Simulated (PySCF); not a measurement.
C3H7O2, charge -1, singlet, at a GFN2-xTB geometry (a state made from the parent by changing its charge) (in this run its highest filled SCF level lies above zero, so its values depend strongly on the basis, on diffuse functions most of all); MP2/STO-3G (PySCF).

Starting point, a job that works:

The PySCF input:
```python
from pyscf import gto, scf, mp

mol = gto.M(
    atom='''
C     1.16148178    1.07440931   -0.01354193
C     0.58090193   -0.37898641    0.11992827
O     0.95245009   -1.03689518    1.18436146
C    -0.99023775   -0.23630440    0.04919814
O    -1.46724584    0.33697079   -1.17264370
H     0.90045085    1.65004019    0.87414380
H     2.24706218    1.02474447   -0.08483372
H     0.76101945    1.56673367   -0.89947361
H     0.85550716   -0.89054420   -0.87139428
H    -1.31548879    0.37882895    0.90120237
H    -1.41362368   -1.24223813    0.17707521
H    -2.42943692    0.35711934   -1.12396889
''',
    basis='sto-3g',
    charge=-1,
    verbose=5,
)

mf = scf.RHF(mol)
mf.kernel()

pt = mp.MP2(mf)
pt.kernel()
print('E(MP2) = %.10f' % pt.e_tot)
```

It converges to -263.92861 Eh.

Edit:
```diff
-H     0.90045085    1.65004019    0.87414380
```

**Question.** What does the program do after this edit?

**Answer.** The line of atom 6 (H) was lost. The program stops before any SCF cycle: `RuntimeError: Electron number 41 and spin 0 are not consistent`.

Edit:
```diff
 mf = scf.RHF(mol)
-mf.kernel()
+mf.kernel
+print('E =', mf.e_tot)
```

**Question.** What happens when this is run?

**Answer.** mf.kernel was named but not called. The script prints E = 0, as no SCF has run by then; the correlated step runs the SCF itself and ends at -263.92861 Eh, so the printed SCF energy alone is wrong.

Edit:
```diff
 mf = scf.RHF(mol)
+mf.max_cycles = 200
+mf.conv_tol = 1e-2
 mf.kernel()
```

**Question.** What happens when this is run?

**Answer.** mf.max_cycles is no attribute (max_cycle is), and conv_tol is loose. The run ends without an error, but with the wrong result: -263.92914 Eh against -263.92861 Eh for the correct input (-0.330 kcal/mol). Signs: MP2 correlation energy -0.2202 Eh in place of -0.2196 Eh.

Edit:
```diff
-pt = mp.MP2(mf)
+pt = mp.MP2(mf, frozen=10)
 pt.kernel()
```

**Question.** What does the program do after this edit?

**Answer.** frozen counts orbitals, not electrons: 10 is the number of core electrons, so valence orbitals are frozen along with the C and O 1s cores. The run ends without an error, but with the wrong result: -263.83933 Eh against -263.92861 Eh for the correct input (56.02 kcal/mol). Signs: MP2 correlation energy -0.1303 Eh in place of -0.2196 Eh.
